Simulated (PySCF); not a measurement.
A PySCF script (with the pyscf-properties extension) for the NMR shieldings of SMILES [H]/N=C\C#C[SiH2]P[SiH2]C, C4H10NPSi2, on a GFN2-xTB geometry:

```python
import basis_set_exchange as bse
import numpy as np
from pyscf import gto, dft
from pyscf.prop import nmr

atoms = """
C    -4.090016    0.741169   -0.422940
Si   -2.744072   -0.571772   -0.171586
P    -0.809714    0.496505    0.191036
Si    0.647913   -1.196446    0.084480
C     2.262319   -0.438072   -0.400920
C     3.282259    0.112571   -0.754122
C     4.509505    0.751213   -1.071469
N     5.394563    1.132917   -0.258397
H    -3.902203    1.337922   -1.311792
H    -4.132081    1.420425    0.424334
H    -5.067018    0.280384   -0.531153
H    -3.002656   -1.380906    1.024177
H    -2.686891   -1.467811   -1.336443
H    -0.636956    0.907486   -1.115900
H     0.330938   -2.228131   -0.911426
H     0.759046   -1.767996    1.428191
H     4.695450    0.926099   -2.129557
H     5.180856    0.950760    0.722311
"""
names = dict.fromkeys(["C", "Si", "P", "N", "H"], "pcSseg-1")
basis = {el: gto.basis.parse(bse.get_basis(n, elements=[el], fmt="nwchem")) for el, n in names.items()}
mol = gto.M(atom=atoms, basis=basis, charge=0, verbose=0)
mf = dft.RKS(mol, xc="PBE0")
mf.grids.level = 2
mf.grids.alignment = dft.numint.BLKSIZE   # the property module wants whole blocks of grid points
mf.conv_tol = 1e-9
mf.kernel()

calc = nmr.RKS(mf)   # GIAO
C = mf.mo_coeff
Co = C[:, mf.mo_occ > 0]
resp = mf.gen_response(singlet=True, hermi=2)
def vind(x):   # induced exchange potential for any number of trial vectors
    d = np.einsum("pi,xij,qj->xpq", C, 2 * x.reshape(-1, C.shape[1], Co.shape[1]), Co, optimize=True)
    return np.einsum("xpq,pi,qj->xij", resp(d - d.transpose(0, 2, 1)), C, Co, optimize=True).ravel()
mo1, _ = nmr.rhf.solve_mo1(calc, with_cphf=vind)
sigma = calc.kernel(mo1)
for i, s in enumerate(sigma):   # ppm
    w = np.linalg.eigvalsh((s + s.T) / 2)
    print("%2d %-2s iso %8.1f  s11 %8.1f  s22 %8.1f  s33 %8.1f" % (i, mol.atom_pure_symbol(i), w.mean(), *w))
```

**Question.** Give the expected output.

**Answer.** 
```
 0 C  iso    191.3  s11    184.8  s22    191.1  s33    198.0
 1 Si iso    397.9  s11    352.6  s22    399.7  s33    441.5
 2 P  iso    629.2  s11    547.8  s22    630.8  s33    708.9
 3 Si iso    419.9  s11    389.6  s22    419.5  s33    450.6
 4 C  iso     89.5  s11     17.5  s22     30.8  s33    220.3
 5 C  iso     75.5  s11    -30.1  s22    -10.6  s33    267.2
 6 C  iso     30.9  s11    -78.8  s22     40.7  s33    130.8
 7 N  iso   -137.0  s11   -518.2  s22   -135.2  s33    242.4
 8 H  iso     31.4  s11     26.6  s22     29.6  s33     37.9
 9 H  iso     31.3  s11     26.5  s22     29.3  s33     38.3
10 H  iso     31.2  s11     26.1  s22     27.8  s33     39.8
11 H  iso     27.5  s11     23.5  s22     26.3  s33     32.7
12 H  iso     27.1  s11     22.8  s22     26.4  s33     32.2
13 H  iso     31.2  s11     24.7  s22     29.5  s33     39.4
14 H  iso     26.9  s11     22.6  s22     26.1  s33     31.9
15 H  iso     27.0  s11     23.2  s22     25.5  s33     32.5
16 H  iso     23.9  s11     21.1  s22     22.4  s33     28.1
17 H  iso     19.3  s11      6.3  s22     24.9  s33     26.8
```

These numbers come from an equivalent density-fitted implementation of the same equations, which agrees with the script to about 0.01 ppm for H and up to a few tenths of a ppm for heavy atoms, so last digits may differ.

Size and cost of the density-fitted run: 207 basis functions, 54 s wall time on 1 thread of an Arm Neoverse V1, shared host; peak memory 0.9 GiB.
